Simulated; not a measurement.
All-electron atom: Sg VIII in [Rn] 5f13 (the NIST ground configuration). Calculated with a radial shooting solver on a logarithmic mesh with Libxc functionals: non-relativistic Kohn-Sham, PBEsol, spin-unpolarised, spherical densities, point nucleus; relativity is left out, which matters for an element this heavy.

Unscreened Slater integrals over Kohn-Sham orbitals (eV).

| integral | value |
|---|---|
| F0(6p,6p) | 17.913 |
| F2(6p,6p) | 9.9521 |
| F0(6p,5f) | 21.149 |
| F2(6p,5f) | 8.1305 |
| G2(6p,5f) | 3.4302 |
| G4(6p,5f) | 2.8358 |
| F0(6p,6s) | 18.542 |
| G1(6p,6s) | 12.988 |
| F0(6p,5d) | 21.794 |
| F2(6p,5d) | 7.0785 |
| G1(6p,5d) | 1.7417 |
| G3(6p,5d) | 1.7771 |
| F0(5f,5f) | 30.930 |
| F2(5f,5f) | 15.798 |
| F4(5f,5f) | 10.522 |
| F6(5f,5f) | 7.8126 |
| F0(5f,6s) | 22.403 |
| G3(5f,6s) | 3.8179 |
| F0(5f,5d) | 33.486 |
| F2(5f,5d) | 17.068 |
| F4(5f,5d) | 11.414 |
| G1(5f,5d) | 21.171 |
| G3(5f,5d) | 13.330 |
| G5(5f,5d) | 9.6074 |
| F0(6s,6s) | 19.269 |
| F0(6s,5d) | 23.174 |
| G2(6s,5d) | 2.2702 |
| F0(5d,5d) | 36.816 |
| F2(5d,5d) | 19.498 |
| F4(5d,5d) | 13.362 |

Derived for the open shells (J is the average intra-shell exchange parameter used in DFT+U). 5f: F4/F2 = 0.666, F6/F2 = 0.495, J = (286 F2 + 195 F4 + 250 F6)/6435 = 1.324 eV.

Timing: the calculation behind this took 0.17 s (wall time) on one thread (processor not recorded).
